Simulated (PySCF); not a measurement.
[La(COT)Cl2]− at several levels of theory

Computed with PySCF 2.14.0 (density fitting, no spin-orbit coupling) at the geometry relaxed with r2SCAN:

```xyz
19
[La(COT)Cl2]− (singlet)
La    0.0000    0.0000   -0.2989
C     1.7851    0.4785    1.8144
C     0.9292    1.6075    1.7473
C    -0.4817    1.7952    1.7313
C    -1.6026    0.9254    1.7965
C    -1.7851   -0.4785    1.8144
C    -0.9292   -1.6075    1.7473
C     0.4817   -1.7952    1.7313
C     1.6026   -0.9254    1.7965
H     2.8423    0.7574    1.7392
H     1.4810    2.5500    1.6500
H    -0.7678    2.8489    1.6301
H    -2.5526    1.4660    1.7150
H    -2.8423   -0.7574    1.7392
H    -1.4810   -2.5500    1.6500
H     0.7678   -2.8489    1.6301
H     2.5526   -1.4660    1.7150
Cl    2.0786    0.0011   -2.0683
Cl   -2.0786   -0.0011   -2.0683
```

```csv
level,basis,state,HOMO (eV),gap (eV),charge on La1 (e),population of f-type functions on La1 (polarisation alone where 4f lies in the core),dipole about the centre of mass (D),largest force component (eV/Å)
r2SCAN,"La lcecp-1-SVP with ECP46, C def2-SVP, H def2-SVP, Cl def2-SVP",singlet,-1.29,3.56,0.73,0.06,2.56,0.05
TPSSh,the same,singlet,-1.45,3.96,0.71,0.06,2.75,0.08
M06-L,the same,singlet,-1.21,3.60,0.96,0.06,2.40,0.12
revPBE,the same,singlet,-1.05,3.27,0.57,0.07,2.60,0.24
r2SCAN,"La lcecp-1-TZVP with ECP46, C def2-TZVP, H def2-TZVP, Cl def2-TZVP",singlet,-1.38,3.55,1.29,0.10,2.85,0.31
```

In the lcecp rows the 4f levels are missing from HOMO and gap, and the state counts the valence alone.

Charges are Mulliken's, which hang on the basis. The relaxation used the grid (50, 194), these runs (75, 302) or, all-electron (x2c bases, spin-free X2C Hamiltonian), (99, 590).

What does BP86 with La lcecp-1-SVP with ECP46, C def2-SVP, H def2-SVP, Cl def2-SVP give here?

state singlet, HOMO (eV) -1.20, gap (eV) 3.24, charge on La1 (e) 0.50, population of f-type functions on La1 (polarisation alone where 4f lies in the core) 0.07, dipole about the centre of mass (D) 2.57, largest force component (eV/Å) 0.25. Time: 23 s on 4 threads of AMD EPYC 7R13 Processor (Zen 3), with other jobs on the host, from an already converged density.

In the first row's basis the gap widens with exact exchange: 3.2 to 3.6 eV for BP86, revPBE, r2SCAN, M06-L (none); 4.0 eV for TPSSh (a fixed share).

No frequency check is given that shows the relaxed geometry to be a minimum.
